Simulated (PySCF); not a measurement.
# How methods differ on the ionisation energy of No⁹⁷⁺

No⁹⁷⁺ [He] 2s2 2p1 [2p1/2^1, M_J = 1/2] → No⁹⁸⁺ [He] 2s2, as a difference of total energies. All numbers are calculated (PySCF 2.14, the two-component X2C-1e Hamiltonian, in an uncontracted even-tempered set (16 s from 110 bohr⁻², ratio 2.4; 14 p from 140 bohr⁻², ratio 2.4; 5 d from 450 bohr⁻², ratio 2.6; 4 f from 670 bohr⁻², ratio 2.6)). Correlated levels: nothing frozen; the 26 highest virtual spinors dropped. "Screened" scales the spin-orbit matrix elements by Boettger's factors to mimic the two-electron term; Breit and QED terms are absent.

| method | ionisation energy (eV) |
| --- | --- |
| GHF (spin-free) | 36000.4 |
| GMP2 (spin-free) | 36000.9 |
| GHF (screened spin-orbit) | 41253.1 |
| GMP2 (screened spin-orbit) | 41249.7 |

Problem. How much does correlation contribute at GMP2 (screened spin-orbit)?

Solution. 41249.7 − (41253.1) = -3.4 eV, measured against GHF (screened spin-orbit).

For this ion Breit and QED terms and the two-electron picture change, all absent here, outweigh the correlation shift from GHF to GMP2.

The spin-free rows lack the spin-orbit shift.

For comparison: 41200 ± 400 eV (theoretical estimate listed by NIST; NIST Atomic Spectra Database, ionization energies).
